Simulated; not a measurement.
## Nudged elastic band run: F$_{3}$H$_{3}$OSi

Input file:

```yaml
crystal:
  periodic: [false, false, false]
  atoms:
    - { symbol: Si, position_ang: [0.254294, 0.020908, 0.029782] }
    - { symbol: H, position_ang: [0.558922, 0.442082, 1.392527] }
    - { symbol: F, position_ang: [1.64693, 0.074412, -0.78598] }
    - { symbol: F, position_ang: [-0.711696, 1.001948, -0.81638] }
    - { symbol: F, position_ang: [-0.223268, -1.512818, -0.14589] }
    - { symbol: O, position_ang: [-1.988713, -0.087491, 1.241222] }
    - { symbol: H, position_ang: [-2.543615, 0.43544, 0.643357] }
    - { symbol: H, position_ang: [-2.254856, -1.004181, 1.075261] }
basis:
  gaussian: { orbitals: def2-SVP }
hamiltonian:
  xc: b3lyp
neb:
  order_check: false
  images: 7
  f_tol: 0.05
  max_iterations: 60
  final_atoms:
    - { symbol: Si, position_ang: [-0.21874878, -0.23721597, -0.88075811] }
    - { symbol: H, position_ang: [-1.4331304, 0.87921239, 3.50801651] }
    - { symbol: F, position_ang: [1.30480255, -0.46867285, -0.45011237] }
    - { symbol: F, position_ang: [-0.34532534, 1.20819876, -1.53938417] }
    - { symbol: F, position_ang: [-0.56000298, -1.34647939, -1.98328499] }
    - { symbol: O, position_ang: [-1.23981079, -0.30078109, 0.38222633] }
    - { symbol: H, position_ang: [-1.39151349, -1.13557746, 0.84069143] }
    - { symbol: H, position_ang: [-1.37827278, 0.7716156, 2.75650437] }
  initial_path:
    images:
      - { positions_ang: [[0.254294, 0.020908, 0.029782], [0.558922, 0.442082, 1.392527], [1.64693, 0.074412, -0.78598], [-0.711696, 1.001948, -0.81638], [-0.223268, -1.512818, -0.14589], [-1.988713, -0.087491, 1.241222], [-2.543615, 0.43544, 0.643357], [-2.254856, -1.004181, 1.075261]] }
      - { positions_ang: [[0.18733833, 0.00807493, 0.01455046], [0.43516519, 0.3492107, 1.48798907], [1.60061341, 0.03402554, -0.74499592], [-0.72474413, 1.06364883, -0.76262326], [-0.36862887, -1.47000794, -0.22308509], [-1.9575026, -0.05600536, 1.09846574], [-2.51839859, 0.17353587, 0.52219421], [-1.91584475, -0.73218257, 1.24140381]] }
      - { positions_ang: [[0.12038267, -0.00475813, -0.00068108], [0.31140838, 0.25633939, 1.58345113], [1.55429683, -0.00636092, -0.70401185], [-0.73779225, 1.12534966, -0.70886652], [-0.51398974, -1.42719788, -0.30028019], [-1.9262922, -0.02451971, 0.95570947], [-2.49318218, -0.08836827, 0.40103141], [-1.5768335, -0.46018413, 1.40754662]] }
      - { positions_ang: [[0.053427, -0.0175912, -0.01591262], [0.18765157, 0.16346809, 1.6789132], [1.50798024, -0.04674738, -0.66302777], [-0.75084038, 1.18705048, -0.65510978], [-0.65935061, -1.38438782, -0.37747528], [-1.89508181, 0.00696593, 0.81295321], [-2.46796577, -0.3502724, 0.27986862], [-1.23782224, -0.1881857, 1.57368943]] }
      - { positions_ang: [[-0.01352866, -0.03042426, -0.03114415], [0.06389477, 0.07059679, 1.77437526], [1.46166365, -0.08713384, -0.62204369], [-0.76388851, 1.24875131, -0.60135305], [-0.80471149, -1.34157776, -0.45467037], [-1.86387141, 0.03845158, 0.67019695], [-2.44274936, -0.61217654, 0.15870583], [-0.89881099, 0.08381273, 1.73983223]] }
      - { positions_ang: [[-0.06483369, -0.08212219, -0.24354764], [-0.31036152, 0.27275069, 2.20778557], [1.42244838, -0.18251859, -0.57906086], [-0.65924771, 1.23861317, -0.83586083], [-0.74353436, -1.34280317, -0.83682403], [-1.70785625, -0.04635659, 0.59820429], [-2.17994039, -0.74302677, 0.32920223], [-1.01867644, 0.25576345, 1.99400027]] }
      - { positions_ang: [[-0.11613872, -0.13382012, -0.45595113], [-0.68461781, 0.47490459, 2.64119588], [1.3832331, -0.27790334, -0.53607803], [-0.55460692, 1.22847504, -1.07036861], [-0.68235723, -1.34402858, -1.21897768], [-1.5518411, -0.13116476, 0.52621164], [-1.91713142, -0.873877, 0.49969863], [-1.13854189, 0.42771417, 2.2481683]] }
      - { positions_ang: [[-0.16744375, -0.18551804, -0.66835462], [-1.05887411, 0.67705849, 3.0746062], [1.34401783, -0.3732881, -0.4930952], [-0.44996613, 1.2183369, -1.30487639], [-0.62118011, -1.34525398, -1.60113133], [-1.39582594, -0.21597292, 0.45421899], [-1.65432246, -1.00472723, 0.67019503], [-1.25840733, 0.59966488, 2.50233634]] }
      - { positions_ang: [[-0.21874878, -0.23721597, -0.88075811], [-1.4331304, 0.87921239, 3.50801651], [1.30480255, -0.46867285, -0.45011237], [-0.34532534, 1.20819876, -1.53938417], [-0.56000298, -1.34647939, -1.98328499], [-1.23981079, -0.30078109, 0.38222633], [-1.39151349, -1.13557746, 0.84069143], [-1.37827278, 0.7716156, 2.75650437]] }
```

Run as:

```bash
$ dft run input.yaml --threads 2 --pin off --max-ram 3072MiB --backend cpu --events-out ev --progress --plain --runs-dir out
```

Output, in part (warnings, iteration lines, the closing report on the highest movable image, with atoms numbered from 0):

```
NEB end point (image 0): max|allowed force component| = 1.435e-2 eV/Å (the criterion of neb.relax_end_points is 1.000e-2)
NEB end point (image 8): max|allowed force component| = 6.314e-3 eV/Å (the criterion of neb.relax_end_points is 1.000e-2)
NEB iter   1: max|band force component| = 3.752e1 eV/Å  barrier→ = 5.1342 eV  barrier← = 5.6721 eV  Δτ_max = 0.2000 Å  (223 SCF iters)
NEB iter   2: max|band force component| = 5.766e0 eV/Å  barrier→ = 2.6996 eV  barrier← = 3.2374 eV  Δτ_max = 0.2000 Å  (198 SCF iters)
NEB iter   3: max|band force component| = 3.406e0 eV/Å  barrier→ = 2.0398 eV  barrier← = 2.5776 eV  Δτ_max = 0.2000 Å  (185 SCF iters)
NEB iter   4: max|band force component| = 2.653e0 eV/Å  barrier→ = 1.7564 eV  barrier← = 2.2943 eV  Δτ_max = 0.2000 Å  (191 SCF iters)
NEB iter   5: max|band force component| = 1.683e0 eV/Å  barrier→ = 1.0748 eV  barrier← = 1.6127 eV  Δτ_max = 0.2000 Å  (180 SCF iters)
NEB iter   6: max|band force component| = 1.120e0 eV/Å  barrier→ = 0.9801 eV  barrier← = 1.5179 eV  Δτ_max = 0.1999 Å  (178 SCF iters)
NEB iter   7: max|band force component| = 6.481e-1 eV/Å  barrier→ = 0.9422 eV  barrier← = 1.4801 eV  Δτ_max = 0.1305 Å  (171 SCF iters)
NEB iter   8: max|band force component| = 1.465e0 eV/Å  barrier→ = 0.8292 eV  barrier← = 1.3670 eV  CI = image 4  Δτ_max = 0.1947 Å  (169 SCF iters)
NEB iter   9: max|band force component| = 2.126e0 eV/Å  barrier→ = 1.2621 eV  barrier← = 1.7999 eV  CI = image 4  Δτ_max = 0.2000 Å  (170 SCF iters)
NEB iter  10: max|band force component| = 1.335e0 eV/Å  barrier→ = 1.7962 eV  barrier← = 2.3341 eV  CI = image 4  Δτ_max = 0.1964 Å  (172 SCF iters)
NEB iter  11: max|band force component| = 8.951e-1 eV/Å  barrier→ = 1.7668 eV  barrier← = 2.3046 eV  CI = image 4  Δτ_max = 0.1979 Å  (168 SCF iters)
NEB iter  12: max|band force component| = 1.147e0 eV/Å  barrier→ = 1.6343 eV  barrier← = 2.1721 eV  CI = image 4  Δτ_max = 0.1011 Å  (171 SCF iters)
NEB iter  13: max|band force component| = 3.918e-1 eV/Å  barrier→ = 1.7221 eV  barrier← = 2.2599 eV  CI = image 4  Δτ_max = 0.0639 Å  (168 SCF iters)
NEB iter  14: max|band force component| = 1.697e-1 eV/Å  barrier→ = 1.7171 eV  barrier← = 2.2550 eV  CI = image 4  Δτ_max = 0.0174 Å  (162 SCF iters)
NEB iter  15: max|band force component| = 8.379e-2 eV/Å  barrier→ = 1.7150 eV  barrier← = 2.2529 eV  CI = image 4  Δτ_max = 0.0677 Å  (160 SCF iters)
NEB iter  16: max|band force component| = 1.623e-1 eV/Å  barrier→ = 1.7133 eV  barrier← = 2.2511 eV  CI = image 4  Δτ_max = 0.0259 Å  (158 SCF iters)
NEB iter  17: max|band force component| = 5.657e-2 eV/Å  barrier→ = 1.7121 eV  barrier← = 2.2500 eV  CI = image 4  Δτ_max = 0.0341 Å  (166 SCF iters)
NEB iter  18: max|band force component| = 7.435e-2 eV/Å  barrier→ = 1.7102 eV  barrier← = 2.2480 eV  CI = image 4  Δτ_max = 0.0170 Å  (161 SCF iters)
NEB iter  19: max|band force component| = 6.201e-2 eV/Å  barrier→ = 1.7090 eV  barrier← = 2.2469 eV  CI = image 4  Δτ_max = 0.0341 Å  (162 SCF iters)
NEB iter  20: max|band force component| = 5.520e-2 eV/Å  barrier→ = 1.7062 eV  barrier← = 2.2440 eV  CI = image 4  Δτ_max = 0.0341 Å  (156 SCF iters)
NEB iter  21: max|band force component| = 4.939e-2 eV/Å  barrier→ = 1.7035 eV  barrier← = 2.2413 eV  CI = image 4  Δτ_max = 0.0324 Å  (157 SCF iters)
NEB iter  22: max|band force component| = 7.415e-2 eV/Å  barrier→ = 1.7004 eV  barrier← = 2.2382 eV  CI = image 4  Δτ_max = 0.0341 Å  (24 SCF iters)
NEB iter  23: max|band force component| = 9.469e-2 eV/Å  barrier→ = 1.6971 eV  barrier← = 2.2349 eV  CI = image 4  Δτ_max = 0.0341 Å  (159 SCF iters)
NEB iter  24: max|band force component| = 1.075e-1 eV/Å  barrier→ = 1.6937 eV  barrier← = 2.2316 eV  CI = image 4  Δτ_max = 0.0682 Å  (162 SCF iters)
NEB iter  25: max|band force component| = 8.446e-2 eV/Å  barrier→ = 1.6903 eV  barrier← = 2.2282 eV  CI = image 4  Δτ_max = 0.0682 Å  (157 SCF iters)
NEB iter  26: max|band force component| = 7.576e-2 eV/Å  barrier→ = 1.6875 eV  barrier← = 2.2253 eV  CI = image 4  Δτ_max = 0.0679 Å  (163 SCF iters)
NEB iter  27: max|band force component| = 7.008e-2 eV/Å  barrier→ = 1.6846 eV  barrier← = 2.2225 eV  CI = image 4  Δτ_max = 0.0407 Å  (163 SCF iters)
NEB iter  28: max|band force component| = 7.874e-2 eV/Å  barrier→ = 1.6817 eV  barrier← = 2.2195 eV  CI = image 4  Δτ_max = 0.0424 Å  (160 SCF iters)
NEB iter  29: max|band force component| = 8.484e-2 eV/Å  barrier→ = 1.6778 eV  barrier← = 2.2157 eV  CI = image 4  Δτ_max = 0.0337 Å  (163 SCF iters)
NEB iter  30: max|band force component| = 9.670e-2 eV/Å  barrier→ = 1.6737 eV  barrier← = 2.2115 eV  CI = image 4  Δτ_max = 0.0278 Å  (160 SCF iters)
NEB iter  31: max|band force component| = 1.044e-1 eV/Å  barrier→ = 1.6691 eV  barrier← = 2.2070 eV  CI = image 4  Δτ_max = 0.0341 Å  (165 SCF iters)
NEB iter  32: max|band force component| = 1.136e-1 eV/Å  barrier→ = 1.6640 eV  barrier← = 2.2019 eV  CI = image 4  Δτ_max = 0.0314 Å  (159 SCF iters)
NEB iter  33: max|band force component| = 1.229e-1 eV/Å  barrier→ = 1.6587 eV  barrier← = 2.1965 eV  CI = image 4  Δτ_max = 0.0342 Å  (165 SCF iters)
NEB iter  34: max|band force component| = 1.304e-1 eV/Å  barrier→ = 1.6524 eV  barrier← = 2.1903 eV  CI = image 4  Δτ_max = 0.0450 Å  (163 SCF iters)
NEB iter  35: max|band force component| = 1.438e-1 eV/Å  barrier→ = 1.6457 eV  barrier← = 2.1835 eV  CI = image 4  Δτ_max = 0.0321 Å  (162 SCF iters)
NEB iter  36: max|band force component| = 1.434e-1 eV/Å  barrier→ = 1.6396 eV  barrier← = 2.1775 eV  CI = image 4  Δτ_max = 0.0378 Å  (161 SCF iters)
NEB iter  37: max|band force component| = 1.467e-1 eV/Å  barrier→ = 1.6342 eV  barrier← = 2.1720 eV  CI = image 4  Δτ_max = 0.0300 Å  (163 SCF iters)
NEB iter  38: max|band force component| = 1.371e-1 eV/Å  barrier→ = 1.6292 eV  barrier← = 2.1670 eV  CI = image 4  Δτ_max = 0.0284 Å  (166 SCF iters)
NEB iter  39: max|band force component| = 1.228e-1 eV/Å  barrier→ = 1.6251 eV  barrier← = 2.1629 eV  CI = image 4  Δτ_max = 0.0275 Å  (166 SCF iters)
NEB iter  40: max|band force component| = 9.943e-2 eV/Å  barrier→ = 1.6216 eV  barrier← = 2.1594 eV  CI = image 4  Δτ_max = 0.0307 Å  (167 SCF iters)
NEB iter  41: max|band force component| = 6.548e-2 eV/Å  barrier→ = 1.6185 eV  barrier← = 2.1563 eV  CI = image 4  Δτ_max = 0.0312 Å  (166 SCF iters)
NEB iter  42: max|band force component| = 3.541e-2 eV/Å  barrier→ = 1.6163 eV  barrier← = 2.1542 eV  CI = image 4  Δτ_max = 0.0000 Å  (338 SCF iters)
Total energy: -18117.47777014 eV, -665.8050275853 hartree
Atom 0 at    -0.269346     0.031526    -0.119087 Å, force     0.014703    -0.002290     0.019415 eV/Å
Atom 1 at    -0.060494     0.757590     1.389536 Å, force    -0.016684     0.012941    -0.018959 eV/Å
Atom 2 at     1.154447    -0.703530     0.085682 Å, force    -0.009849    -0.003454     0.006519 eV/Å
Atom 3 at    -0.258170     1.468701    -0.844228 Å, force     0.011960     0.009224    -0.013365 eV/Å
Atom 4 at    -0.833575    -0.895937    -1.332822 Å, force    -0.008869     0.012027    -0.004819 eV/Å
Atom 5 at    -1.702718    -0.354617     0.908284 Å, force     0.021606    -0.006855     0.037695 eV/Å
Atom 6 at    -2.284193    -1.136235     0.915398 Å, force    -0.001096     0.004247    -0.001524 eV/Å
Atom 7 at    -1.007953     0.202802     1.631137 Å, force    -0.011770    -0.025840    -0.024962 eV/Å
Dipole moment:    -0.572940    -0.276496     0.621190 e Å
```

The forces met the threshold. The band force fell under the threshold earlier too, but the program's further tests of the path sent the band on. Neighbouring images differ by up to 1.9 eV, so the band resolves the path poorly. A vibrational analysis at the climbing image gives one clearly imaginary mode, 1359i cm⁻¹: a first-order saddle point. The orbitals stay closed-shell, which can raise the energy where a bond breaks towards radicals; this wasn't checked here.

Final band (atoms are numbered from 1 in the order of the input):

| image | path coordinate (Å) | energy (kJ/mol) | Si1–H2 (Å) | O6–H8 (Å) | Si1–O6 (Å) |
| --- | --- | --- | --- | --- | --- |
| 0 | 0.00 | 0.0 | 1.46 | 0.97 | 2.55 |
| 1 | 1.10 | 5.3 | 1.46 | 0.97 | 2.54 |
| 2 | 2.19 | 10.4 | 1.46 | 0.97 | 2.54 |
| 3 | 3.29 | 55.4 | 1.48 | 0.97 | 2.22 |
| 4 | 4.38 | 156.0 | 1.69 | 1.15 | 1.81 |
| 5 | 5.55 | -30.1 | 2.58 | 2.05 | 1.63 |
| 6 | 6.72 | -50.0 | 3.63 | 2.65 | 1.63 |
| 7 | 7.89 | -51.6 | 4.22 | 2.63 | 1.63 |
| 8 | 9.05 | -51.9 | 4.69 | 2.61 | 1.63 |

Time of the run: 7.3 min on 2 threads of Arm Neoverse V1 (shared host), peak memory 0.18 GiB.
